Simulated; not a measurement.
The numbers below are computed, except where a source is named.
Am+, 94 electrons, occupied as [Rn] 5f(up 3.5, down 3.5) 7s(up 0.5, down 0.5) (fractional occupations, a model configuration). Level of theory: scalar-relativistic Kohn-Sham, PBE, spin-polarised, spherical densities, finite nucleus; Fermi nuclear charge, rms radius 5.9048 fm (a radial shooting solver on a logarithmic mesh with Libxc functionals).

Normalised radial functions P(r) = r R(r), r in bohr:

```
   r/bohr * 6p, o 7s, + 5f (the largest magnitude, 0.897, reaches the edge; | marks zero, & curves that meet)
   0.0026                             &o
  0.00358                             +&
 0.004891                             +&
 0.006736                             +&
 0.009276                             +o*
  0.01277                             &  *
  0.01759                            o+   *
  0.02403                            o+    *
   0.0331                           o +    *
  0.04558                           o |+ *
  0.06277                            *o +
  0.08575                       *     | o +
   0.1181                       *     |  o    +
   0.1626                            o*           +
    0.224                         o   |       *     +
   0.3084                           o |      *  +
   0.4214                       *    +|   o
   0.5803             + *             |    o
   0.7991   +                      &  |
      1.1  +                 o        |                 *
    1.503        +                 o  |                          *
     2.07                +            |        o           *
    2.851                      +      |         *      o
    3.926                          +  |  *             o
    5.407                            +*         o
    7.387                             &  o
    10.17                             &o
```

6p: eigenvalue -29.208 eV, 4 radial nodes at r = 0.0570, 0.162, 0.371, 0.834 bohr, <r> = 1.74 bohr, 90 % of the charge inside 2.52 bohr. 7s: eigenvalue -9.020 eV, 6 radial nodes at r = 0.0145, 0.0601, 0.154, 0.337, 0.713, 1.65 bohr, <r> = 3.72 bohr, 90 % of the charge inside 5.40 bohr. 5f: eigenvalue -8.820 eV, 1 radial node at r = 0.409 bohr, <r> = 1.34 bohr, 90 % of the charge inside 2.21 bohr.

The calculation behind this needed 0.46 s on one thread (processor not recorded).
